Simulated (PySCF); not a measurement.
Compound: C₂H₆BFO₃.
SMILES: `C[C@@H](F)OB(O)O`

Torsions of this conformer, `[CH3:1][C@@H:2]([F:3])[O:4][B:5]([OH:6])[OH:7]`: C1–C2–O4–B5 159°, C2–O4–B5–O6 175°, H–O6–B5–O4 -3°, H–O7–B5–O4 180°.

The closed-shell ground state was solved at several levels (PySCF, density fitting, gas phase, non-relativistic). Geometry: GFN2-xTB, one conformer, isolated molecule.

| level | basis functions | total energy (Eh) | HOMO (eV) | LUMO (eV) | gap (eV) | dipole (D) |
| --- | --- | --- | --- | --- | --- | --- |
| PBE0/pcSseg-1 | 149 | -429.8584 | -9.03 | 1.25 | 10.28 | 1.77 |
| B3LYP/def2-SVPD | 200 | -430.0788 | -8.94 | -0.31 | 8.63 | 1.80 |

(1) Estimate the row for B3LYP/pcJ-1, a basis of 249 functions; the other rows only guide the guess.

(2) Over all these levels, which gives the widest orbital gap and which the narrowest?

(3) How far do the dipole and the HOMO energy spread over the levels?

## Answers

(1) Total energy -430.3803 Eh, HOMO -8.77 eV, LUMO 0.86 eV, gap 9.63 eV, dipole 1.78 D.

(2) PBE0/pcSseg-1 (global hybrid, 25 % exact exchange) has the widest, 10.28 eV, and B3LYP/def2-SVPD (global hybrid, 20 % exact exchange) the narrowest, 8.63 eV. Functional and basis both differ between the two, so the spread mixes both effects.

(3) The dipole runs from 1.77 to 1.80 D (mean 1.78 D) and the HOMO from -9.03 to -8.77 eV.

Wall-clock times with 13 atoms in the input: PBE0/pcSseg-1 NMR shielding, 16 s; TDDFT B3LYP/def2-SVPD, 23 s; B3LYP/pcJ-1 indirect spin-spin coupling, 33 s. They ran on one thread (processor not recorded). This isn't a like-for-like benchmark.
